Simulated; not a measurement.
System: disilicon carbide, CSi$_{2}$ (charge 0, singlet). 
Geometry from a B3LYP-D3(BJ)/def2-TZVP optimisation:
SMILES: [Si]=C=[Si]
```xyz
3

Si     0.1151     0.0000    -1.5581
C     -0.5372     0.0000     0.0000
Si     0.1151     0.0000     1.5581
```

Property: vertical electron affinity (to the doublet state of charge -1; a negative value means that the extra electron is unbound and the number depends on the basis; each state is the SCF solution reached for its spin; the UHF <S^2> is 1.07 for the doublet (pure: 0.75); for the doublet T1 is 0.052), in eV. Correlated levels leave the core frozen; radicals and triplets are spin-unrestricted; no spin-orbit term is included. No relativistic terms. Anions need diffuse functions: plain sets have none, and the def2-D sets add few, on some elements no p functions. Basis-set limits of correlation are two-point, X^-3; Hartree-Fock from the larger set. [CCSD(T)-MP2]/basis is that difference in the basis named.

```csv
level,program,vertical electron affinity (eV),minus last row
HF/aug-cc-pV(D+d)Z,unnamed code,0.56,-0.33
HF/aug-cc-pV(T+d)Z,unnamed code,0.57,-0.32
HF/aug-cc-pV(Q+d)Z,unnamed code,0.57,-0.32
SVWN5/def2-TZVPD,unnamed code,1.01,0.12
PBE/def2-TZVPD,unnamed code,0.96,0.07
PBE0/def2-TZVPD,unnamed code,0.98,0.09
BHLYP/def2-TZVPD,unnamed code,0.77,-0.12
wB97X-V/def2-TZVPD,unnamed code,0.82,-0.07
wB97X/def2-TZVPD,unnamed code,0.89,0.00
B2PLYP/def2-TZVPD,unnamed code,0.75,-0.14
RI-MP2/aug-cc-pV(T+d)Z,unnamed code,0.40,-0.49
RI-MP2/aug-cc-pV(Q+d)Z,unnamed code,0.41,-0.48
SCS-MP2/aug-cc-pV(D+d)Z,unnamed code,0.25,-0.64
CCSD/aug-cc-pV(D+d)Z,unnamed code,0.77,-0.12
"RI-MP2/CBS(aug-cc-pV(T+d)Z,aug-cc-pV(Q+d)Z)+[CCSD(T)-MP2]/aug-cc-pV(T+d)Z",unnamed code,0.89,0.00
```
